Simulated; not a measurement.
Problem. The copernicium ion Cn15+ is in [Hg] 5f14 6p(1/2: 2, 3/2: 1). Method: Dirac Kohn-Sham, BLYP, spin-unpolarised, spherical densities, finite nucleus; Fermi nuclear charge, rms radius of each element as measured or else 0.836 A^(1/3) + 0.57 fm; computed with a radial shooting solver on a logarithmic mesh with Libxc functionals. Sub-shells are occupied by j as written (lower j first in brackets). One electron is removed from 5f5/2, 5f7/2, 6p1/2, 6p3/2 in turn, with full relaxation. Which removal costs least, and what does each cost?

Solution. 6p3/2 301.71 eV; 5f7/2 341.54 eV; 5f5/2 348.47 eV; 6p1/2 357.51 eV. The 6p3/2 electron leaves first.

Timing: 5 timed runs behind this needed 0.25 to 0.26 s of wall time each (median 0.25 s), on one thread (processor not recorded).
